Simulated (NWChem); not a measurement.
System: CH$_{4}$N$_{2}$OSi; SMILES O1[Si@H](N=C1)N

```xyz
9

N     -0.0874     1.8452    -0.5120
Si    -0.1725     0.4027     0.3648
N     -1.0331    -0.9798    -0.3376
C      0.1145    -1.5544    -0.2695
O      1.1330    -0.7843     0.1843
H      0.0879     2.7437    -0.0811
H     -0.0659     1.8777    -1.5240
H     -0.3584     0.7318     1.7963
H      0.3568    -2.5982    -0.5286
```
Atoms are numbered in this order, from 1.

Level: PBE0/def2-SVP (NWChem), optimised geometry, unscaled harmonic frequencies. 

Problem. List the harmonic frequencies with IR intensities, and the thermochemistry.

Solution. 
| frequency (cm⁻¹) | IR intensity (km/mol) |
|---|---|
| 167 | 3.8 |
| 213 | 0.5 |
| 306 | 103.7 |
| 384 | 107.7 |
| 446 | 31.1 |
| 562 | 41.8 |
| 645 | 19.0 |
| 695 | 16.5 |
| 769 | 53.0 |
| 900 | 55.3 |
| 945 | 43.3 |
| 993 | 290.5 |
| 1016 | 15.4 |
| 1176 | 161.5 |
| 1313 | 19.0 |
| 1532 | 74.3 |
| 1635 | 177.9 |
| 2307 | 106.5 |
| 3148 | 30.2 |
| 3633 | 64.3 |
| 3739 | 66.7 |

The zero-point energy is 37.9 kcal/mol. The thermal correction to the enthalpy at 298.15 K (with zero-point energy) comes out as 42.1 kcal/mol and the heat capacity Cv is 20.0 cal/(mol K). The entropy at 298.15 K and 1 atm (symmetry number 1) comes out as 74.5 cal/(mol K). The dipole moment is 2.69 D.

Rigid rotor and harmonic oscillator.
